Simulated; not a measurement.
Harmonic frequencies (cm⁻¹) at PBE0-D4/def2-TZVP from the program: 20, 164, 222, 369, 465, 591, 630, 1059, 1183, 1192, 1283, 1438, 1494, 1499, 1537, 3060, 3143, 3148.

Each molecule was computed in one conformer, which needn't be the lowest.

Q: Which molecule is it?
A. `BOC(F)Cl`
B. `OC(F)BCl`
C. `OBC(F)Cl`
D. `COB(F)Cl`

A: D.

Wall times of runs on species here: PBE0-D4/def2-TZVP vibrational analysis (4 runs), 1.9 to 2.7 min each. They ran on 2 threads of Arm Neoverse V1 or Arm Neoverse V2 (where recorded). Some shared hosts; development build.
